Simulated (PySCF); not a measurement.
Isomers of C7H10SSi, mass 154.027 u with the commonest isotopes. Theory: PBE0/pcSseg-1 in PySCF (dipole) on a GFN2-xTB geometry, gas phase. One conformer each, none proved a minimum here; rigid rotors.

**Question.** Order these by rotational constant B, smallest first.
A. `[CH3:1][C:2](=[S:3])[C:4]1=[CH:5][SiH2:6][CH:7]=[CH:8][CH2:9]1` with C1–C2–C4–C5 -17°, C4–C5–Si6–C7 -15°, C5–Si6–C7–C8 15°, C7–C8–C9–C4 -21°, C2–C4–C9–C8 -162°
B. `[CH2:1]=[CH:2][CH2:3][SiH2:4][c:5]1[cH:6][cH:7][cH:8][s:9]1` with C1–C2–C3–Si4 108°, C2–C3–Si4–C5 -175°, C3–Si4–C5–C6 -7°
C. `[CH2:1]=[CH:2][CH2:3][C:4]#[C:5]/[CH:6]=[CH:7]/[S:8][SiH3:9]` with C1–C2–C3–C4 -120°, C6–C7–S8–Si9 180°

**Answer.** C (330.9 MHz), B (521.7 MHz), A (727.9 MHz).

**Question.** Order these by rotational constant C, smallest first.
A. `[CH2:1]=[CH:2][CH2:3][C:4]#[C:5]/[CH:6]=[CH:7]/[S:8][SiH3:9]` with C1–C2–C3–C4 -120°, C6–C7–S8–Si9 180°
B. `[CH2:1]=[CH:2][CH2:3][SiH2:4][c:5]1[cH:6][cH:7][cH:8][s:9]1` with C1–C2–C3–Si4 108°, C2–C3–Si4–C5 -175°, C3–Si4–C5–C6 -7°
C. `[CH3:1][C:2](=[S:3])[C:4]1=[CH:5][SiH2:6][CH:7]=[CH:8][CH2:9]1` with C1–C2–C4–C5 -17°, C4–C5–Si6–C7 -15°, C5–Si6–C7–C8 15°, C7–C8–C9–C4 -21°, C2–C4–C9–C8 -162°

**Answer.** A (297.8 MHz), B (471.8 MHz), C (574.9 MHz).

**Question.** Order these by rotational constant A, smallest first.
A. `[CH3:1][C:2](=[S:3])[C:4]1=[CH:5][SiH2:6][CH:7]=[CH:8][CH2:9]1` with C1–C2–C4–C5 -17°, C4–C5–Si6–C7 -15°, C5–Si6–C7–C8 15°, C7–C8–C9–C4 -21°, C2–C4–C9–C8 -162°
B. `[CH2:1]=[CH:2][CH2:3][C:4]#[C:5]/[CH:6]=[CH:7]/[S:8][SiH3:9]` with C1–C2–C3–C4 -120°, C6–C7–S8–Si9 180°
C. `[CH2:1]=[CH:2][CH2:3][SiH2:4][c:5]1[cH:6][cH:7][cH:8][s:9]1` with C1–C2–C3–Si4 108°, C2–C3–Si4–C5 -175°, C3–Si4–C5–C6 -7°

**Answer.** A (2346 MHz), B (2611 MHz), C (3485 MHz).

```csv
SMILES,point group,Ia (u·Å²),Ib (u·Å²),Ic (u·Å²),κ,μa (D),μb (D),μc (D)
C=CCC#C/C=C/S[SiH3],C1,193.55,1527.35,1697.03,-0.97,0.22,1.64,0.06
C=CC[SiH2]c1cccs1,C1,145.03,968.70,1071.27,-0.97,0.31,1.00,0.13
CC(=S)C1=C[SiH2]C=CC1,C1,215.47,694.30,879.14,-0.83,1.59,1.19,0.41
```

Time and hardware: 3 timed runs behind this (PBE0/pcSseg-1 NMR shielding; inputs of 19 atoms) took 51 to 80 s of wall time each, on one thread of Arm Neoverse N1 or Arm Neoverse V2. The hosts were shared, so the times are rough.
